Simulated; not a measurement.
Relaxation of a periodic cell of 20 atoms, B9HN10 (surface hBN monolayer, adsorbate NH), to a largest force component of 0.03 eV/Å in at most 60 steps.

Theory: DFT PBE, scalar-relativistic, plane waves, PAW. Settings: cutoff 420 eV, k mesh 2x2x1, gaussian smearing 0.05 eV, no spin polarisation.

```xyz
20
Lattice="7.5300 0.0000 0.0000 -3.7650 6.5212 0.0000 0.0000 0.0000 11.0000" Properties=species:S:1:pos:R:3
B 0.000 0.000 1.000
N 1.255 0.725 1.000
B -1.255 2.174 1.000
N 0.000 2.898 1.000
B -2.510 4.347 1.000
N -1.255 5.072 1.000
B 2.510 0.000 1.000
N 3.765 0.725 1.000
B 1.255 2.174 1.000
N 2.510 2.898 1.000
B 0.000 4.347 1.000
N 1.255 5.072 1.000
B 5.020 0.000 1.000
N 6.275 0.725 1.000
B 3.765 2.174 1.000
N 5.020 2.898 1.000
B 2.510 4.347 1.000
N 3.765 5.072 1.000
N 3.799 2.057 2.580
H 3.895 2.085 3.610
```

Q: Where does it end, and by what steps?

A: It converged. Limits of this set-up: coarse k mesh, slab without dipole correction. After 12 steps the energy has fallen by 3.544 eV; H20 moved furthest, 1.19 Å. Joined: N8–N19 (2.07 → 1.57 Å).

```json
{"step": "0", "energy less start (eV)": "0.0000", "largest force component (eV/Å)": "3.926", "accepted": "yes"}
{"step": "1", "energy less start (eV)": "-1.1693", "largest force component (eV/Å)": "1.988", "accepted": "yes"}
{"step": "2", "energy less start (eV)": "-1.3821", "largest force component (eV/Å)": "0.533", "accepted": "yes"}
{"step": "3", "energy less start (eV)": "-1.4696", "largest force component (eV/Å)": "1.088", "accepted": "yes"}
{"step": "4", "energy less start (eV)": "-1.6274", "largest force component (eV/Å)": "1.416", "accepted": "yes"}
{"step": "5", "energy less start (eV)": "-1.9654", "largest force component (eV/Å)": "2.017", "accepted": "yes"}
{"step": "6", "energy less start (eV)": "-2.5156", "largest force component (eV/Å)": "1.826", "accepted": "yes"}
{"step": "7", "energy less start (eV)": "-3.1360", "largest force component (eV/Å)": "1.827", "accepted": "yes"}
{"step": "8", "energy less start (eV)": "-3.4190", "largest force component (eV/Å)": "1.623", "accepted": "yes"}
{"step": "9", "energy less start (eV)": "-3.5157", "largest force component (eV/Å)": "0.655", "accepted": "yes"}
{"step": "10", "energy less start (eV)": "-3.5382", "largest force component (eV/Å)": "0.355", "accepted": "yes"}
{"step": "11", "energy less start (eV)": "-3.5432", "largest force component (eV/Å)": "0.050", "accepted": "yes"}
{"step": "12", "energy less start (eV)": "-3.5437", "largest force component (eV/Å)": "0.027", "accepted": "yes"}
```

```xyz
20
Lattice="7.5300 0.0000 0.0000 -3.7650 6.5212 0.0000 0.0000 0.0000 11.0000" Properties=species:S:1:pos:R:3
B -0.027 0.078 1.000
N 1.226 0.806 1.023
B -1.291 2.271 1.006
N -0.029 2.982 0.922
B -2.543 4.419 0.965
N -1.288 5.149 0.911
B 2.441 0.047 1.056
N 3.735 0.741 1.266
B 1.235 2.268 0.997
N 2.468 2.995 1.029
B -0.030 4.424 0.907
N 1.228 5.152 0.889
B 5.026 0.050 1.037
N 6.244 0.807 1.040
B 3.731 2.315 1.423
N 5.005 2.994 1.065
B 2.484 4.418 0.943
N 3.735 5.157 0.975
N 3.649 1.441 2.664
H 4.578 1.276 3.073
```

Whether the end is a true minimum wasn't checked by a vibrational analysis.

Run time: 79 s on 1 thread of AMD EPYC 7B13 (Zen 3), on a shared host, peak memory 0.73 GiB.
